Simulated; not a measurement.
The terbium ion Tb4+, configuration [Xe] 4f7.

Method: non-relativistic Kohn-Sham, exchange-only B88, spin-polarised, spherical densities, point nucleus; open shells are filled with parallel spins first (spin-orbit coupling, left out, can overturn this in heavy ions); relativity is left out, which matters for an element this heavy; computed with a radial shooting solver on a logarithmic mesh with Libxc functionals.

Energy parts (eV):
| part | energy |
|---|---|
| total | -305421.39 |
| kinetic | 305421.39 |
| electron-nucleus | -722303.68 |
| Hartree | 118037.34 |
| exchange | -6576.46 |

Orbitals (lengths in bohr, moments of r in powers of bohr; <r^-3> diverges for s and p1/2; r(max) is where P^2 peaks):
orbital  occ.  eigenvalue (eV)   r(max)  <r^-3>
1s up       1        -48680.82  0.01547       -
1s down     1        -48680.82  0.01547       -
2s up       1        -7818.299  0.08471       -
2s down     1        -7818.184  0.08471       -
2p up       3        -7447.184  0.06592    9402
2p down     3        -7447.119  0.06592    9402
3s up       1        -1768.712   0.2357       -
3s down     1        -1764.832   0.2355       -
3p up       3        -1602.640   0.2231    1922
3p down     3        -1599.107   0.2229    1928
3d up       5        -1292.856   0.1778   329.9
3d down     5        -1290.311   0.1777   330.9
4s up       1        -387.3388   0.5362       -
4s down     1        -380.1243   0.5361       -
4p up       3        -321.8989   0.5408   429.4
4p down     3        -314.7223   0.5407   427.6
4d up       5        -204.8824   0.5458   62.61
4d down     5        -197.7897   0.5459   62.17
5s up       1         -85.5963    1.223       -
5s down     1         -82.7311    1.240       -
5p up       3         -66.5666    1.318   67.92
5p down     3         -64.2899    1.341   63.15
4f up       7         -60.4704   0.5319   10.21
4f down     0         -53.8989   0.5349   9.870

The highest occupied level is 4f up at -60.470 eV. Summed over all electrons, <r^2> = 32.60 bohr^2, which gives a Langevin (diamagnetic) susceptibility term of -25.8 x 10^-6 cm^3/mol. Spin moment in Bohr magnetons: 7. Virial ratio -V/T = 2.00000. The spin density at the nucleus is 0.302 e/bohr^3 (1s 0.003, 2s -0.491, 3s -5.896, 4s 1.699, 5s 4.987). The electron density at the nucleus is 1.957e+05 e/bohr^3. The density falls to 0.001 e/bohr^3 at r = 3.11 bohr.

Time and hardware: the run behind this took 0.23 s on one thread (processor not recorded).
